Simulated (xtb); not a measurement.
Here is a job for xtb.
```
$ xtb mol.xyz --gfn 0 --chrg 0 --uhf 0 --json

# file mol.xyz
21

C      1.99890000     1.06120000     0.24190000
C      1.50440000    -0.37290000     0.28330000
C      2.61270000    -1.36210000    -0.03850000
Se     0.01220000    -0.66590000    -1.02620000
C     -1.53940000    -0.00590000     0.06450000
C     -1.84740000     1.44750000    -0.24600000
C     -2.73910000    -0.89900000    -0.20260000
H      2.40850000     1.29020000    -0.74060000
H      2.78170000     1.20560000     0.98540000
H      1.19470000     1.76170000     0.45420000
H      1.06810000    -0.59890000     1.26190000
H      2.24880000    -2.38530000     0.04170000
H      3.44490000    -1.22910000     0.65260000
H      2.97700000    -1.20510000    -1.05490000
H     -1.21060000    -0.11680000     1.10310000
H     -1.00000000     2.09040000    -0.02320000
H     -2.09710000     1.56160000    -1.29930000
H     -2.69660000     1.78060000     0.34820000
H     -2.49560000    -1.94200000    -0.00880000
H     -3.05830000    -0.80560000    -1.23930000
H     -3.56780000    -0.61010000     0.44260000
```

Question: Predict the HOMO-LUMO gap from GFN0-xTB (xtb).

Answer: 3.95 eV

Question: What is the computed partial charges in atom order (GFN0-xTB)?

Answer: C1 -0.40, C2 0.15, C3 -0.39, Se4 -0.28, C5 0.15, C6 -0.40, C7 -0.40, H8 0.14, H9 0.11, H10 0.12, H11 0.04, H12 0.13, H13 0.11, H14 0.14, H15 0.04, H16 0.12, H17 0.14, H18 0.11, H19 0.13, H20 0.14, H21 0.11

Question: What is the computed total energy (GFN0-xTB)?

Answer: -23.7312 Eh
